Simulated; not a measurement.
```yaml
crystal:
  periodic: [false, false, false]
  atoms:
    - {symbol: Si, position_ang: [-0.862953, 1.161635, -0.047074]}
    - {symbol: C, position_ang: [-0.165417, -0.329366, 0.776065]}
    - {symbol: Al, position_ang: [1.186243, -1.072190, -0.614211]}
    - {symbol: Cl, position_ang: [0.592395, -2.179726, -2.018274]}
    - {symbol: H, position_ang: [-1.666262, 0.986031, -1.225351]}
    - {symbol: H, position_ang: [-1.795437, 1.891302, 1.060818]}
    - {symbol: H, position_ang: [0.194257, 2.151380, 0.063196]}
    - {symbol: H, position_ang: [0.427261, -0.176580, 1.755231]}
    - {symbol: H, position_ang: [-0.854065, -1.237292, 0.811542]}
    - {symbol: H, position_ang: [2.703979, -0.991177, -0.607965]}
basis:
  gaussian: {orbitals: cc-pVDZ}
total_charge: 1
magnetization: {spin_polarized: true, initial_magnetization: 1}
hamiltonian: {xc: {name: PBE0-DH}}
```

```sh
$ dft run in.yaml --threads 2 --pin off --events-out ev --progress --plain --max-ram 4352MiB
```

Shortened log:

```
Functional definition: PBE0-DH
947 factors; integrals over basis functions are off by at most 1.2e-3 eV
mean field evaluation 1: about -28101.3298 eV, gradient 3.2e1 eV
mean field evaluation 2: about -28101.3748 eV, gradient 3.2e1 eV
mean field evaluation 4: about -28107.0491 eV, gradient 3.2e0 eV
mean field evaluation 8: about -28107.2076 eV, gradient 4.2e-1 eV
mean field evaluation 16: about -28107.2154 eV, gradient 2.1e-3 eV
mean field -28107.21544506 eV, -1032.9211158512 hartree, gradient 2.9e-6 eV, S^2 0.772144; 0 other end points of the search recorded, 0 dependent functions left out
16 core orbitals not correlated: weight in the atoms' cores, before any rotation towards them, 1.000 or more for the frozen orbitals, at most 0.000 for the correlated occupied ones
reference -28107.21546635 eV, -1032.9211166334 hartree; 12, 11 occupied and 70, 71 virtual orbitals, 947 factors
second order -14.79241460 eV of doubles, -0.00000000 eV of singles
Total energy: -28109.06451817 eV, -1032.9890680346 hartree
```

It took 8.5 s on 2 threads of an Intel Xeon Platinum 8259CL on a shared host, with 0.29 GiB of host memory at the peak.
